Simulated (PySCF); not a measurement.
Geometry:
```
atom   x (Å)   y (Å)   z (Å)
 Ti1  -0.015  -0.013   0.000
  N2  -0.010  -0.024   2.232
  C3   0.544   0.988   2.911
  C4   0.565   1.019   4.300
  C5  -0.008  -0.036   5.004
  C6  -0.581  -1.086   4.292
  C7  -0.563  -1.042   2.903
  H8   0.974   1.780   2.295
  H9   1.026   1.864   4.814
 H10  -0.007  -0.041   6.097
 H11  -1.041  -1.935   4.799
 H12  -0.994  -1.829   2.280
 N13  -0.008   0.009  -2.231
 C14  -1.023   0.565  -2.903
 C15  -1.053   0.605  -4.292
 C16   0.009   0.052  -5.003
 C17   1.062  -0.524  -4.296
 C18   1.016  -0.526  -2.907
 H19  -1.819   0.981  -2.282
 H20  -1.901   1.066  -4.801
 H21   0.016   0.069  -6.095
 H22   1.916  -0.969  -4.809
 H23   1.805  -0.961  -2.290
 F24   1.538  -0.881  -0.262
 F25  -1.570   0.853  -0.255
 F26   0.852   1.540   0.265
 F27  -0.882  -1.568   0.254
```

Geometry: PBE0-D3(BJ)/def2-SVP; GIAO shifts from PySCF, gas phase, non-relativistic, averaged over equivalent atoms.

At B3LYP/pcSseg-1 (pcSseg-2 on Ti) (395 basis functions):
| atoms | δ (ppm) |
| --- | --- |
| Ti1 | -1055.0 |
| N2/N13 | 316.5 |
| C3/C7/C14/C18 | 158.5 |
| C5/C16 | 146.2 |
| C4/C6/C15/C17 | 129.6 |
| H8/H12/H19/H23 | 9.77 |
| H10/H21 | 7.83 |
| H9/H11/H20/H22 | 7.39 |
| F24/F25/F26/F27 | 241.8 |

Chemical shifts δ = σref − σ; 49Ti (-1001.30 ppm) vs TiCl4; 15N (263.54 ppm) vs NH3; 13C (179.24 ppm) and 1H (31.38 ppm) vs TMS; 19F (171.94 ppm) vs CFCl3, all at this level.

What do these become at PBE0/pcSseg-1 (pcSseg-2 on Ti)?

Results:


| atoms | δ at PBE0/pcSseg-1 (pcSseg-2 on Ti) | change |
| --- | --- | --- |
| Ti1 | -1046.3 | +8.7 |
| N2/N13 | 309.7 | -6.8 |
| C3/C7/C14/C18 | 158.1 | -0.4 |
| C5/C16 | 146.0 | -0.2 |
| C4/C6/C15/C17 | 129.1 | -0.5 |
| H8/H12/H19/H23 | 9.87 | +0.10 |
| H10/H21 | 7.98 | +0.15 |
| H9/H11/H20/H22 | 7.53 | +0.14 |
| F24/F25/F26/F27 | 232.9 | -8.9 |

Chemical shifts δ = σref − σ; 49Ti (-940.31 ppm) against TiCl4; 15N (265.67 ppm) against NH3; 13C (184.41 ppm) and 1H (31.27 ppm) against TMS; CFCl3 for 19F (177.25 ppm), all at this level.

The largest change is at F24/F25/F26/F27 (fluorine bonded to Ti). Cost: 395 basis functions. The order of the carbon signals is the same at both levels.

Unscaled 19F shifts against computed CFCl3 carry errors that often reach 10 to 50 ppm. Experimental scales use liquid or dissolved standards, which lie at an offset from isolated NH3 (liquid NH3: subtract about 20 ppm). Unscaled 15N shifts of sp2 nitrogen come out 20 to 40 ppm too high even then.

Wall times with 27 atoms in the input: B3LYP/pcSseg-1 Ti:pcSseg-2 NMR shielding, 2 min; PBE0/pcSseg-1 Ti:pcSseg-2 NMR shielding, 3.2 min. They ran on 2 threads of Intel Xeon Platinum 8488C. This isn't a like-for-like benchmark. The hosts were shared with other jobs.
